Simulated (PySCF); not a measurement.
These compounds are isomers of formula C$_{7}$H$_{5}$FO.

A. 4-fluorobenzaldehyde (O=Cc1ccc(F)cc1)
B. 2-fluorobenzaldehyde (c1cc(C=O)c(F)cc1)
C. benzoyl fluoride (SMILES O=C(F)c1ccccc1)

Spectrum 1. 1H NMR (500 MHz, computed): δ 10.68 (m, 1H), 8.46 (m, 1H), 7.88 (m, 1H), 7.58 (m, 1H), 7.48 (m, 1H). 13C{1H} NMR (computed): δ 190.4 (CH), 176.0 (C), 142.2 (CH), 135.5 (CH), 129.7 (CH), 128.7 (C), 122.1 (CH).

Spectrum 2. 1H NMR (500 MHz, computed): δ 10.11 (s, 1H), 8.28 (m, 2H), 7.52 (m, 2H). 13C{1H} NMR (computed): δ 193.6 (CH), 177.0 (C), 139.4 (CH), 137.2 (C), 121.9 (CH).

Spectrum 3. 1H NMR (500 MHz, computed): δ 8.55 (m, 2H), 7.98 (m, 1H), 7.85 (m, 2H). 13C{1H} NMR (computed): δ 165.9 (C), 141.6 (CH), 139.6 (CH), 134.4 (CH), 129.7 (C).

Fast rotation and ring inversion assumed for equivalent nuclei, gas phase, relativity neglected, single conformer. NMR shieldings at PBE0/pcSseg-1/GIAO; GFN2-xTB structure; PySCF 2.14.

Referencing at the same level of theory: 1H, 13C vs TMS. Splittings of carbon signals by F and P are missing where no couplings were computed. Where no couplings were computed, multiplicities follow the n + 1 count of equivalent neighbours, and m marks all less simple cases (inequivalent or close neighbours, rings, F or P nearby). Shifts are as computed. Against solution values, carbons near 30 ppm lie about +3 ppm off and those near 130 ppm about +5 ppm. Of 1211 compounds with measured shifts, 218 miss one by over three times the rms of a fit or turn the order of signals round; such compounds aren't used in these exercises.

Problem. Which spectrum belongs to which compound?

Solution. 1–B, 2–A, 3–C.

- Spectrum 1 (B): 7 13C signals; δC 190.4 is an aldehyde carbonyl carbon; δC 176.0 is an aromatic carbon bearing fluorine.
- Spectrum 2 (A): 5 13C signals; δC 193.6 is an aldehyde carbonyl carbon; δC 177.0 is an aromatic carbon bearing fluorine.
- Spectrum 3 (C): 5 13C signals; δC 139.6 is an aromatic CH; δC 134.4 is an aromatic CH.

Cost: 3 timed runs behind this (PBE0/pcSseg-1 NMR shielding; inputs of 14 atoms) needed 22 to 26 s of wall time each, on one thread of Arm Neoverse V1 (where recorded). Some hosts were shared, so the times are rough.
